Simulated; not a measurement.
`O=CB(O)[SiH3]` + H₂O → `O=CO` + `OB[SiH3]`  (formal hydrolysis of a C–B bond)

Program: an electronic-structure code. Geometries: PBE0-D4/def2-TZVP. ΔE: electronic, gas phase. CBS: MP2 limit from def2 TZ/QZ plus the TZ coupled-cluster correction, frozen cores. This one scheme is used for every species. Functionals use def2-TZVPP. B3LYP here is the variant with VWN-RPA as its local correlation; programs differ in this. HSE06 is defined as in plane-wave codes. One conformer a species, not always the lowest.

`O=CB(O)[SiH3]`:

Cartesian coordinates in Å:
```
O 1.222 -2.013 -1.229
C 0.352 -1.174 -1.136
B 0.379 -0.205 0.171
O 1.405 -0.483 0.985
Si -0.946 1.268 0.580
H -0.415 -1.105 -1.935
H 1.918 -1.220 0.604
H -2.328 0.706 0.585
H -0.896 2.288 -0.507
H -0.692 1.937 1.882
```

H₂O:

```xyz
3

O     0.359   -0.122    0.088
H     0.114    0.654   -0.421
H    -0.473   -0.532    0.333
```

`O=CO`:

Cartesian coordinates in Å:
```
O 1.090 -0.009 -0.771
C 0.321 0.244 0.107
O -0.897 -0.286 0.238
H 0.510 0.950 0.928
H -1.025 -0.899 -0.502
```

`OB[SiH3]`:

```xyz
8

O     1.155    0.657   -1.263
B    -0.014    0.121   -0.852
Si   -0.287   -0.284    1.115
H     1.195    0.816   -2.211
H    -0.876   -0.105   -1.665
H    -0.585   -1.735    1.291
H    -1.472    0.467    1.621
H     0.886    0.062    1.965
```

Task: Is it downhill or uphill in electronic energy at CCSD(T)/CBS, and by how much? (Best estimate.)

Result: Computed: Downhill: ΔE = -22.5 kJ/mol.

Task: What do these levels give: PBE-D4, revPBE-D4, r2SCANh-D4, r2SCAN0-D4, HSE06-D4, CAM-B3LYP-D4, ωB97X-V, PBE, B3LYP, HF/def2-SVP, CCSD(T)/def2-TZVPP, HF/def2-QZVPP? (Best estimate.)

Result: the program gave: PBE-D4 -38.6, revPBE-D4 -35.9, r2SCANh-D4 -41.8, r2SCAN0-D4 -41.1, HSE06-D4 -38.1, CAM-B3LYP-D4 -38.8, ωB97X-V -38.6, PBE -42.1, B3LYP -42.3, HF/def2-SVP -58.8, CCSD(T)/def2-TZVPP -28.7, HF/def2-QZVPP -50.0 kJ/mol.

Largest T1 diagnostic among the species: 0.016.

At CCSD(T), def2-SVP lies −22.3 kJ/mol from the extrapolated value and def2-TZVPP −6.2 kJ/mol. In def2-TZVPP, CCSD(T) changes the Hartree–Fock value by +22.1 kJ/mol (the triples alone add +1.3 kJ/mol) and MP2 changes it by +20.5 kJ/mol. Leaving LDA and LC-ωPBE aside and taking each functional with its dispersion term where it has one, the values, not all of them listed here, spread over 8.0 kJ/mol, from r2SCAN-D4 to ωB97M-V.

Wall-clock times of runs on species here (3 to 10 atoms): CCSD(T)/def2-SVP single point (4 runs), 0.15 to 6 s each on 2 to 4 threads; PBE0-D4/def2-TZVPP single point (4 runs), 0.2 to 2.4 s each on 2 to 4 threads; r2SCANh-D4/def2-TZVPP single point (4 runs), 0.4 to 7 s each on 2 to 4 threads; wB97X-V/def2-TZVPP single point (4 runs), 0.5 to 6.5 s each on 2 to 4 threads; MP2/def2-QZVPP single point (2 runs), 11 to 20 s each on 2 to 4 threads; CCSD(T)/def2-QZVPP single point (2 runs), 1.4 s to 8 min each on 2 threads. They ran on AMD EPYC or Arm Neoverse V1 (where recorded). Some hosts were shared, and the program was a development build.
